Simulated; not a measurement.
# Strength of the C–S bond: CH6GeS → GeH3S + CH3

Species: CH6GeS `C[S][GeH3]`, singlet; GeH3S `[S][GeH3]`, doublet; CH3 `[CH3]`, doublet. 

Shapes, held fixed at every level: PBE0-D4/def2-TZVP. Programs: an electronic-structure code. The zero-point and thermal change to 298 K, harmonic and unscaled (PBE0-D4/def2-TZVP), is -18.3 kJ/mol.

```tsv
level	kind	ΔH(298 K) (kJ/mol)	less CCSD(T)/def2-TZVPP	core time (sum over the molecules)
r2SCAN-D4/def2-TZVPP	meta-GGA	+285.3	-11.8	36 s
r2SCAN0-D4/def2-TZVPP	global hybrid	+280.7	-16.4	29 s
wB97X-V/def2-TZVPP	range-separated hybrid	+310.7	+13.6	43 s
MP2/def2-TZVPP	perturbation theory	+320.0	+22.9	–
CCSD(T)/def2-SVP	coupled cluster or CI	+281.3	-15.8	11 s
CCSD/def2-TZVPP	coupled cluster or CI	+283.6	-13.5	–
CCSD(T)/def2-TZVPP	coupled cluster or CI	+297.1	0.0	1.7 min
```

The highest level, CCSD(T)/def2-TZVPP, gives ΔH(298 K) = +297.1 kJ/mol; the levels span +280.7 to +320.0. The column of differences is taken from that level and isn't an error. No measured value is set beside it here. Open shells run unrestricted unless RO is named. Relativity is left out for Ge unless named. Correlated rows may include outer-core shells of Ge, which these sets cover unevenly. Core time is wall time times threads, on shared x86 and Arm servers, and rough.

Cost: 18 timed runs behind this (inputs of 4 to 9 atoms) took 0.4 to 69 s of wall time each (median 3.2 s), on 2 threads (processor not recorded). For example: CCSD(T)/def2-SVP single point (3 runs), 0.4 to 2.6 s each; PBE0-D4/def2-TZVP vibrational analysis (3 runs), 3.1 to 69 s each. This isn't a like-for-like benchmark. The program was a development build.
